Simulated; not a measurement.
A nudged elastic band was laid between two geometries of GaH$_{4}$N (6 atoms, charge 0, multiplicity 1).

All numbers below come from an electronic-structure code, RKS CAM-B3LYP-D4/def2-SVP.

| Property | Result |
| --- | --- |
| movable images | 9 |
| climbing image | yes |
| spring | 5.0 eV/Å² |
| optimiser | quadratic models (default) |
| start path | through a guess of the saddle point |
| force threshold | 0.03 eV/Å |
| iteration limit | 60 |
| end points | relaxed |

First end point:

```xyz
6
Properties=species:S:1:pos:R:3
Ga 0.244 -0.001 0.141
H 0.231 -0.616 1.573
H 1.479 0.612 -0.586
N -1.320 0.001 -0.762
H -2.190 -0.368 -0.396
H -1.438 0.372 -1.698
```

Last end point:

```xyz
6
Properties=species:S:1:pos:R:3
Ga -1.232 -2.140 -0.903
H 0.844 0.718 0.429
H 1.428 1.098 0.747
N -1.299 -0.284 -0.696
H -1.721 0.209 0.091
H -1.015 0.399 -1.397
```

(1) What changes between the two ends?

(2) What energy profile does the band end with?

(3) What is the geometry of the highest image?

Answers

(1) Bonds broken: Ga1–H2, Ga1–H3. Bonds formed: H2–H3. GaH4N becomes GaH2N + H2.

(2) The run converged. The highest image is number 2 of 0 to 10, 297.6 kJ/mol above the first end and 234.3 kJ/mol above the last; the last end lies 63.3 kJ/mol above the first. Beside the main top the profile has a ripple of under 15 meV (maxima at images 2, 6), which may be a very shallow well or noise. Neighbouring images differ by up to 2.4 eV, so the band resolves the path poorly. A vibrational analysis at the climbing image gives one clearly imaginary mode, 1450i cm⁻¹: a first-order saddle point. The orbitals stay closed-shell, which can raise the energy where a bond breaks towards radicals; this wasn't checked here.

| image | path coordinate (Å) | energy (kJ/mol) | Ga1–H2 (Å) | Ga1–H3 (Å) | H2–H3 (Å) |
| --- | --- | --- | --- | --- | --- |
| 0 | 0.00 | 0.0 | 1.56 | 1.56 | 2.78 |
| 1 | 0.85 | 67.1 | 1.52 | 1.56 | 2.26 |
| 2 | 1.70 | 297.6 | 1.53 | 1.86 | 1.39 |
| 3 | 2.35 | 107.7 | 2.00 | 2.29 | 0.80 |
| 4 | 3.01 | 72.8 | 2.65 | 2.92 | 0.76 |
| 5 | 3.66 | 69.6 | 3.32 | 3.60 | 0.76 |
| 6 | 4.31 | 70.0 | 3.36 | 3.84 | 0.76 |
| 7 | 4.96 | 69.6 | 3.43 | 3.88 | 0.76 |
| 8 | 5.62 | 67.4 | 3.44 | 3.98 | 0.76 |
| 9 | 6.27 | 64.8 | 3.56 | 4.22 | 0.76 |
| 10 | 6.92 | 63.3 | 3.77 | 4.50 | 0.77 |

(3) 
```xyz
6
Properties=species:S:1:pos:R:3
Ga -0.313 -0.350 0.563
H 1.122 -0.206 1.074
H 1.222 0.406 -0.171
N -1.435 -0.015 -0.790
H -2.407 -0.292 -0.757
H -1.183 0.458 -1.648
```

The run took 5.2 min on 2 threads of Arm Neoverse V1, on a shared host, peak memory 0.15 GiB.
